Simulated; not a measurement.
Reactions of C₂H₆FNSi (`C[SiH]1NC1F`).

Isolated molecules relaxed with PBE0-D4/def2-TZVP; ΔE leaves out vibrations. CCSD(T)/CBS is the MP2 limit (def2-TZVPP, def2-QZVPP) plus CCSD(T) − MP2 in def2-TZVPP, frozen cores. This one scheme is used for every species, atoms too. For atomizations the MP2-based limit and the directly extrapolated one differ by several kJ/mol either way, and by 10 to 25 for some Ge, Se and Sn compounds, so smaller differences from it don't rank the levels. Double bonds are as drawn, so ΔE can hold a change between cis and trans. DFT in def2-TZVPP. Open shells (•) are unrestricted, without spin–orbit coupling. Spin–orbit coupling would lower the free atoms: a little for C, F, Si. def2 core potentials past Kr. For Ga, Ta, Ti outer-core shells are correlated without core-valence functions, so the limit isn't a true one: a few kJ/mol of doubt a bond, and 10 to 20 or more in all where bonds break to atoms. Scalar relativity is left out up to krypton. Each species was taken in one conformer, which may not be the lowest. Close contacts that the SMILES don't draw, and that count in the energies: Si···N 2.29 Å in `FC1NC[SiH2]1`.

```tsv
reaction	CCSD(T)/CBS(def2) (kJ/mol)
`C[Si@@H]1N[C@H]1F` → 2 C• + F• + 6 H• + N• + Si•	4021
`C[Si@@H]1N[C@H]1F` → `FC1NC[SiH2]1`	49
`C[Si@@H]1N[C@H]1F` → `C[SiH2]/N=C/F`	?
`C[Si@@H]1N[C@H]1F` + `[GaH3]` → `C[Si@H]1N[C@@H]1[GaH2]` + H–F	-83
`C[Si@@H]1N[C@H]1F` + `[OH][Ti]([Cl])([Cl])[Cl]` → `C[O][Ti]([Cl])([Cl])[Cl]` + `FC1N[SiH2]1`	?
`C[Si@@H]1N[C@H]1F` + H₂ → `C[SiH]1CN1` + H–F	-89
`C[Si@@H]1N[C@H]1F` → `N/C=C(\F)[SiH3]`	23
`C[Si@@H]1N[C@H]1F` + H₂ → `FC1N[SiH2]1` + CH₄	-18
`C[Si@@H]1N[C@H]1F` → `[CH2]` (triplet) + `FC1N[SiH2]1`	?
`C[Si@@H]1N[C@H]1F` + `[OH][Ta]([OH])([OH])([F])[F]` → `C[O][Ta]([OH])([OH])([F])[F]` + `FC1N[SiH2]1`	86
```

(1) Fill in the missing values. (Estimate.)

Largest T1 diagnostic: 0.024, for `[OH][Ti]([Cl])([Cl])[Cl]`.

Results:

(1) The calculation gave: `C[Si@@H]1N[C@H]1F` → `C[SiH2]/N=C/F`: -101.2 kJ/mol; `C[Si@@H]1N[C@H]1F` + `[OH][Ti]([Cl])([Cl])[Cl]` → `C[O][Ti]([Cl])([Cl])[Cl]` + `FC1N[SiH2]1`: +77.9 kJ/mol; `C[Si@@H]1N[C@H]1F` → `[CH2]` (triplet) + `FC1N[SiH2]1`: +484.7 kJ/mol.

Wall times of runs on species here (2 to 13 atoms): PBE0-D4/def2-TZVPP single point (16 runs), 0.05 to 6 s each on 2 to 8 threads, plus one NVIDIA H100 GPU for 2 of the runs; MP2/def2-QZVPP single point (11 runs), 3.5 to 26 s each on 2 to 8 threads, plus one NVIDIA H100 GPU for 3 of the runs; PBE0-D4/def2-TZVP relaxation (16 runs), 0.15 to 71 s each on 2 to 8 threads, plus one NVIDIA H100 GPU for 3 of the runs; PBE0-D4/def2-TZVP vibrational analysis (12 runs), 0.15 s to 2.6 min each on 2 to 8 threads. They ran on various AMD EPYC, Arm Neoverse and Intel Xeon processors (where recorded). Some hosts and some GPUs were shared, so the times are rough. The program was a development build.
